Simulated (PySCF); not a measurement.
C8H9, charge +1, singlet, geometry from GFN2-xTB (a state made from the parent by changing its charge); DF-BLYP/6-31G* run with PySCF.

The PySCF input:
```python
from pyscf import gto, scf, dft

mol = gto.M(
    atom='''
C     2.96630192   -0.18239839    0.33901640
C     1.49909473   -0.08997287    0.20555218
C     0.80282385   -0.16414967   -1.04308703
C    -0.56080538   -0.07822038   -1.19432496
C    -1.41522483    0.09389065   -0.11122668
C    -2.89284472    0.19129128   -0.19272199
C    -0.79570336    0.17616973    1.16783160
C     0.51513597    0.07047083    1.08054290
H     3.44044816   -0.34368133   -0.62432646
H     3.22738865   -1.00467227    1.00501912
H     3.35699440    0.73691049    0.77566619
H     1.45174738   -0.29773502   -1.89824231
H    -0.97660257   -0.14730650   -2.18924576
H    -3.24831838    1.12135221    0.24874864
H    -3.36535639   -0.63045357    0.34467698
H    -3.21426591    0.15506552   -1.23038710
H    -1.38470460    0.30803328    2.05859603
''',
    basis='6-31g*',
    charge=1,
    verbose=4,
)

mf = dft.RKS(mol)
mf.xc = 'blyp'
mf.grids.atom_grid = (30, 110)
mf = mf.density_fit(auxbasis='def2-universal-jkfit')
mf.kernel()
mf.analyze()
```

The log (banner, timings and long lists left out):

```
PySCF version 2.14.0

[INPUT] verbose = 4
[INPUT] num. atoms = 17
[INPUT] num. electrons = 56
[INPUT] charge = 1
[INPUT] spin (= nelec alpha-beta = 2S) = 0
[INPUT] symmetry False subgroup None
[INPUT] Mole.unit = angstrom
[INPUT] Symbol           X                Y                Z      unit          X                Y                Z       unit  Magmom
[...]
nuclear repulsion = 331.75951583045
number of shells = 66
number of NR pGTOs = 252
number of NR cGTOs = 130
basis = 6-31g*
ecp = {}

******** <class 'pyscf.df.df_jk.DFRKS'> ********
method = DFRKS
initial guess = minao
damping factor = 0
level_shift factor = 0
DIIS = <class 'pyscf.scf.diis.CDIIS'>
diis_start_cycle = 1
diis_space = 8
diis_damp = 0
SCF conv_tol = 1e-09
SCF conv_tol_grad = None
SCF max_cycles = 50
direct_scf = False
XC library pyscf.dft.libxc version 7.1.2
    S. Lehtola, C. Steigemann, M. J. T. Oliveira, and M. A. L. Marques,  SoftwareX 7, 1–5 (2018)
XC functionals = blyp
    A. D. Becke,  Phys. Rev. A 38, 3098 (1988)
    C. Lee, W. Yang, and R. G. Parr,  Phys. Rev. B 37, 785 (1988)
    B. Miehlich, A. Savin, H. Stoll, and H. Preuss,  Chem. Phys. Lett. 157, 200 (1989)
radial grids:
    Treutler-Ahlrichs [JCP 102, 346 (1995); DOI:10.1063/1.469408] (M4) radial grids

becke partition: Becke, JCP 88, 2547 (1988); DOI:10.1063/1.454033
pruning grids: <function nwchem_prune>
grids dens level: 3
symmetrized grids: False
atomic radii adjust function: <function treutler_atomic_radii_adjust>
User specified grid scheme (30, 110)
small_rho_cutoff = 0
Set gradient conv threshold to 3.16228e-05
Initial guess from minao.
tot grids = 41832
init E= -310.958856973654
[...]
cycle= 1 E= -309.64566961763  delta_E= 1.31  |g|= 0.608  |ddm|= 4.24
[...]
cycle= 2 E= -308.490838003634  delta_E= 1.15  |g|= 1.85  |ddm|= 2.58
[...]
cycle= 3 E= -309.676265836497  delta_E= -1.19  |g|= 0.494  |ddm|= 2.43
[...]
cycle= 4 E= -309.741123121205  delta_E= -0.0649  |g|= 0.203  |ddm|= 0.664
[...]
cycle= 5 E= -309.743429735495  delta_E= -0.00231  |g|= 0.179  |ddm|= 0.334
[...]
cycle= 6 E= -309.752258469314  delta_E= -0.00883  |g|= 0.0406  |ddm|= 0.198
[...]
cycle= 7 E= -309.752718446871  delta_E= -0.00046  |g|= 0.0135  |ddm|= 0.0527
[...]
cycle= 8 E= -309.752767132137  delta_E= -4.87e-05  |g|= 0.00271  |ddm|= 0.0151
[...]
cycle= 9 E= -309.752768951927  delta_E= -1.82e-06  |g|= 0.000994  |ddm|= 0.00391
[...]
cycle= 10 E= -309.752769200377  delta_E= -2.48e-07  |g|= 0.000228  |ddm|= 0.0012
[...]
cycle= 11 E= -309.752769210766  delta_E= -1.04e-08  |g|= 0.00012  |ddm|= 0.000333
[...]
cycle= 12 E= -309.752769214412  delta_E= -3.65e-09  |g|= 1.11e-05  |ddm|= 0.000114
[...]
cycle= 13 E= -309.752769214444  delta_E= -3.26e-11  |g|= 4.23e-06  |ddm|= 1.51e-05
[...]
Extra cycle  E= -309.752769214432  delta_E= 1.25e-11  |g|= 8.47e-06  |ddm|= 1.15e-05
converged SCF energy = -309.752769214432
**** SCF Summaries ****
Total Energy =                        -309.752769214431794
Nuclear Repulsion Energy =             331.759515830450425
One-electron Energy =                -1061.961146586200357
Two-electron Energy =                  420.448861541318195
Two-electron Coulomb Energy =          466.826622161933528
DFT Exchange-Correlation Energy =      -46.377760620615312
HOMO-LUMO gap [eV] =                     1.274811524954213
**** MO energy ****
[...]
 ** Mulliken pop on meta-lowdin orthogonal AOs  **
 ** Mulliken pop  **
 ** Mulliken atomic charges  **
charge of    0C =     -0.29397
charge of    1C =      0.03362
charge of    2C =     -0.03949
charge of    3C =     -0.09015
charge of    4C =      0.10030
charge of    5C =     -0.30172
charge of    6C =     -0.11839
charge of    7C =      0.30481
charge of    8H =      0.14488
charge of    9H =      0.15326
charge of   10H =      0.15365
charge of   11H =      0.16880
charge of   12H =      0.15680
charge of   13H =      0.14379
charge of   14H =      0.14502
charge of   15H =      0.14396
charge of   16H =      0.19483

WARN: System has nonzero charge 1; the dipole moment is origin-dependent.
Location of origin: [0. 0. 0.]

Dipole moment(X, Y, Z, Debye):  0.53571,  0.05080,  0.92118
```
